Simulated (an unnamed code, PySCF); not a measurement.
Gas-phase reaction (SMILES): OO (H2O2) + [H][H] (H2) → 2 O (H2O); energy of full hydrogenation.

Geometries: B3LYP-D3(BJ)/def2-TZVP minima from the unnamed code, one conformer each, not searched for the lowest. Cores are frozen in the correlated levels unless marked. Spin-orbit coupling is left out. Non-relativistic. Basis-set limits of correlation are two-point, X^-3; Hartree-Fock from the larger set. Thermal terms are rigid-rotor harmonic-oscillator values from B3LYP-D3(BJ) frequencies (PySCF) at 298.15 K and 1 atm. 1 Eh = 627.5095 kcal/mol.

```tsv
species	E, CCSD(T)/CBS(def2-TZVPPD,def2-QZVPPD) (unnamed code) (Eh)	E, wB97M-V/def2-TZVPD (unnamed code) (Eh)	H - E (Eh)	G - E (Eh)
OO (H2O2)	-151.43638	-151.57076	0.03051	0.00468
[H][H] (H2)	-1.17452	-1.16077	0.01336	-0.00144
O (H2O)	-76.37558	-76.43347	0.02495	0.00353
```

Task: Work out ΔE and ΔH, ΔG, ΔS and the equilibrium constant at 298.15 K at the first level, then ΔH at the second.

Result: 
1. ΔE = [2×(-76.37558)] - [(-151.43638) + (-1.17452)] = -0.14026 Eh = -88.0 kcal/mol at CCSD(T)/CBS(def2-TZVPPD,def2-QZVPPD).
2. The terms H - E add up to 0.00603 Eh, so ΔH = (-0.14026 + (0.00603))×627.5095 = -84.2 kcal/mol.
3. The terms G - E add up to 0.00382 Eh, so ΔG = -85.6 kcal/mol, and ΔS = (0.00603 - (0.00382))×627509.5/298.15 = 4.7 cal/(mol K).
4. log10 K = -ΔG/(RT ln 10) = 62.7, with RT ln 10 = 1.3642 kcal/mol.
5. At wB97M-V/def2-TZVPD the same steps give ΔE = -85.0 and ΔH = -81.2 kcal/mol, a shift of +3.0 from the first level.
6. Tabulated enthalpies of formation (OO (H2O2) -32.4 kcal/mol, ATcT 1.112; [H][H] (H2) 0.0 kcal/mol, zero by definition; O (H2O) -57.8 kcal/mol, ATcT 1.112) give ΔH = -83.2, so the errors are -1.0 and +2.0 kcal/mol; the tables hold anharmonic motion, scalar relativity, and any other conformers, which both levels lack, and core correlation, which the frozen-core level lacks.
